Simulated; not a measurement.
All-electron atom: the mendelevium anion Md- in [Rn] 5f14 7s2. Method: scalar-relativistic Kohn-Sham, LDA (Slater exchange, VWN5 correlation), spin-polarised, spherical densities, finite nucleus; Fermi nuclear charge, rms radius 5.89 fm (estimated from 0.836 A^(1/3) + 0.57 fm); hard spherical wall at 1.5 bohr; computed with a radial shooting solver on a logarithmic mesh with Libxc functionals.

Radial electron density D(r) = 4 pi r^2 rho(r):

| r (bohr) | D(r) (e/bohr) |
|---|---|
| 0.001767 | 67.92 |
| 0.002008 | 76.87 |
| 0.002282 | 86.38 |
| 0.002594 | 96.31 |
| 0.002948 | 106.4 |
| 0.003351 | 116.4 |
| 0.003778 | 125.4 |
| 0.004294 | 134.1 |
| 0.00488 | 141.5 |
| 0.005547 | 147.0 |
| 0.006304 | 150.3 |
| 0.007165 | 151.1 |
| 0.008143 | 149.4 |
| 0.009256 | 145.6 |
| 0.01052 | 140.5 |
| 0.01196 | 135.3 |
| 0.01359 | 131.5 |
| 0.01532 | 130.9 |
| 0.01741 | 134.6 |
| 0.01979 | 143.7 |
| 0.02249 | 157.5 |
| 0.02556 | 174.2 |
| 0.02906 | 190.2 |
| 0.03302 | 201.5 |
| 0.03753 | 204.5 |
| 0.04266 | 198.2 |
| 0.04848 | 184.9 |
| 0.05466 | 171.3 |
| 0.06213 | 162.3 |
| 0.07061 | 164.3 |
| 0.08026 | 176.9 |
| 0.09122 | 192.9 |
| 0.1037 | 201.2 |
| 0.1178 | 193.7 |
| 0.1339 | 171.5 |
| 0.1522 | 146.2 |
| 0.173 | 131.9 |
| 0.1966 | 134.5 |
| 0.2217 | 145.7 |
| 0.2519 | 151.8 |
| 0.2864 | 141.0 |
| 0.3255 | 115.2 |
| 0.3699 | 86.84 |
| 0.4204 | 67.46 |
| 0.4778 | 59.55 |
| 0.5431 | 58.11 |
| 0.6172 | 57.85 |
| 0.7015 | 56.75 |
| 0.7909 | 54.36 |
| 0.8989 | 49.80 |
| 1.022 | 43.53 |
| 1.161 | 33.55 |
| 1.32 | 14.39 |

D(r) has 4 maxima, at r = 0.00700, 0.0366, 0.105, 0.250 bohr, and minima at 0.0147, 0.0647, 0.180 bohr, inside which lie 1.80, 10.64, 30.19 electrons.

The calculation behind this needed 0.47 s of wall time on one thread (processor not recorded).
